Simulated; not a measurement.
The gradient vanishes at this geometry of [VOF2]+.

```xyz
4

V     -0.0460     0.0000     0.0000
O      1.4680     0.0000     0.0000
F     -0.7110     1.5376     0.0000
F     -0.7110    -1.5376     0.0000
```
Charge +1, spin multiplicity 1.

Question: Minimum or saddle, according to PBE0-D3(BJ)/def2-TZVP, restricted?

Answer: First-order saddle, 167i cm⁻¹. Harmonic wavenumbers (cm⁻¹): 167i, 233, 327, 804, 951, 1223. The lowest imaginary mode moves mainly V1, O2, F3, F4. Stepping along it and relaxing lowers the energy by 15.31 kJ/mol: the bonds are kept, in a shape that is pyramidal, angles summing to 333° (that point against this one: sorted bond angles differing by up to 17°), and the point group is then Cs (minimum). The finite-difference Hessian keeps the D3 coordination weights fixed.
